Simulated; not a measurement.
Input (B3LYP-D3(BJ)/def2-TZVP):

Input:
```yaml
crystal:
  periodic: [false, false, false]
  atoms:
    - {symbol: Cr, position_ang: [-0.74955308, -0.60840181, -0.62606424]}
    - {symbol: Br, position_ang: [0.77337087, 0.59629791, 0.67919961]}
basis:
  gaussian:
    orbitals: def2-TZVP
hamiltonian:
  xc: b3lyp
  dispersion: d3bj
magnetization: {spin_polarized: true, initial_magnetization: 5}
relax: {f_tol: 0.002, max_steps: 150}
```

Output:

```
Functional definition: B3LYP
integrals: 0.04 GiB planned
798 factors; integrals over basis functions are off by at most 4.1e-4 eV
mean field: 0.59 GiB planned
mean field evaluation 1: about -98451.5847 eV, gradient 7.8e1 eV
mean field evaluation 2: about -98275.2557 eV, gradient 1.7e2 eV
mean field evaluation 4: about -98469.7603 eV, gradient 8.9e0 eV
mean field evaluation 8: about -98470.1419 eV, gradient 4.2e-1 eV
mean field evaluation 16: about -98470.1699 eV, gradient 1.0e-3 eV
mean field -98470.16992322 eV, -3618.7119992001 hartree, gradient 1.7e-5 eV, S^2 8.767960; 3 other end points of the search recorded, 0 dependent functions left out
the calculation of the forces begins
reference -98470.17011890 eV, -3618.7120063910 hartree; 32, 27 occupied and 61, 66 virtual orbitals, 798 factors
relax step   1: F+E_penalty+E_count = -98470.25793093 eV  Δ(F+E_penalty+E_count) = +0.000e0 eV  max|allowed force component| = 1.880e-1 eV/Å  Δτ_max = 0.0000 Å  (58 SCF iters, accepted)
these checks for a lower state are left out or cut short: starts, cluster_reference, orbital_swaps, neighbouring_geometries, increment
integrals: 0.04 GiB planned
798 factors; integrals over basis functions are off by at most 4.2e-4 eV
mean field: 0.59 GiB planned
mean field evaluation 32: about -98470.1465 eV, gradient 3.2e-3 eV
mean field -98470.17376550 eV, -3618.7121404010 hartree, gradient 1.0e-5 eV, S^2 8.768217; 0 other end points of the search recorded, 0 dependent functions left out
the calculation of the forces begins
reference -98470.17396138 eV, -3618.7121475997 hartree; 32, 27 occupied and 61, 66 virtual orbitals, 798 factors
relax step   2: F+E_penalty+E_count = -98470.26192164 eV  Δ(F+E_penalty+E_count) = -3.991e-3 eV  max|allowed force component| = 2.258e-2 eV/Å  Δτ_max = 0.0125 Å  (42 SCF iters, accepted)
these checks for a lower state are left out or cut short: starts, cluster_reference, orbital_swaps, neighbouring_geometries, increment
integrals: 0.04 GiB planned
798 factors; integrals over basis functions are off by at most 4.3e-4 eV
mean field: 0.59 GiB planned
mean field -98470.17380317 eV, -3618.7121417856 hartree, gradient 1.1e-5 eV, S^2 8.768255; 0 other end points of the search recorded, 0 dependent functions left out
the calculation of the forces begins
reference -98470.17399909 eV, -3618.7121489854 hartree; 32, 27 occupied and 61, 66 virtual orbitals, 798 factors
relax step   3: F+E_penalty+E_count = -98470.26198448 eV  Δ(F+E_penalty+E_count) = -6.284e-5 eV  max|allowed force component| = 3.129e-4 eV/Å  Δτ_max = 0.0018 Å  (34 SCF iters, accepted)
integrals: 0.04 GiB planned
798 factors; integrals over basis functions are off by at most 4.3e-4 eV
mean field: 0.59 GiB planned
mean field evaluation 64: about -98470.1738 eV, gradient 3.3e-4 eV
mean field -98470.17380317 eV, -3618.7121417856 hartree, gradient 1.1e-5 eV, S^2 8.768255; 4 other end points of the search recorded, 0 dependent functions left out
the calculation of the forces begins
reference -98470.17399909 eV, -3618.7121489854 hartree; 32, 27 occupied and 61, 66 virtual orbitals, 798 factors
Total energy: -98470.26218040 eV, -3618.7153895888 hartree
Atom 0 at    -0.758861    -0.615765    -0.634042 Å, force    -0.000313    -0.000247    -0.000268 eV/Å
Atom 1 at     0.782678     0.603661     0.687177 Å, force     0.000313     0.000247     0.000268 eV/Å
Dipole moment:    -0.758274    -0.599828    -0.649899 e Å
```

The spin state was set by rule; other spins were not relaxed.
